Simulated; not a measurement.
Consider the redistribution: `N[SiH]([AlH2])[SiH3]` + `C=N[C](=C)[GeH3]` → `C=N[SiH](N)[SiH3]` + `C=[C]([AlH2])[GeH3]`.

Program: an electronic-structure code. Geometries: PBE0-D4/def2-TZVP. ΔE: electronic, gas phase. CBS: MP2 limit from def2 TZ/QZ plus the TZ coupled-cluster correction, frozen cores. DFT in def2-TZVPP. B3LYP here is the variant with VWN-RPA as its local correlation; programs differ in this. For Ge outer-core shells are correlated without core-valence functions, which leaves a few kJ/mol of doubt a bond. Scalar relativity is left out up to krypton. One conformer a species, not always the lowest.

(1) Is it downhill or uphill in electronic energy at CCSD(T)/CBS, and by how much? (An estimate is asked.)

(2) What do these levels give: r2SCAN-D4, B3LYP-D4, PBE, HF/def2-TZVPP, CCSD/def2-TZVPP, MP2/def2-QZVPP? (Estimate.)

Largest T1 diagnostic among the species: 0.013.

## Answers

(1) Computed: Downhill: ΔE = -98.2 kJ/mol.

(2) Computed: r2SCAN-D4 -86.2, B3LYP-D4 -94.0, PBE -68.8, HF/def2-TZVPP -120.1, CCSD/def2-TZVPP -101.8, MP2/def2-QZVPP -109.3 kJ/mol.

From PBE to PBE0 (25 % exact exchange), in def2-TZVPP and without D4, ΔE moves by −10.1 kJ/mol. In def2-TZVPP, CCSD(T) changes the Hartree–Fock value by +22.4 kJ/mol (the triples alone add +4.2 kJ/mol) and MP2 changes it by +11.5 kJ/mol.

Wall times of runs on species here (11 to 13 atoms): PBE0-D4/def2-TZVPP single point (4 runs), 3.2 to 4.2 s each; CCSD(T)/def2-TZVPP single point (4 runs), 2.1 to 4.3 min each. They ran on 4 threads of various Arm Neoverse and Intel Xeon processors. The hosts were shared, so the times are rough. The program was a development build.
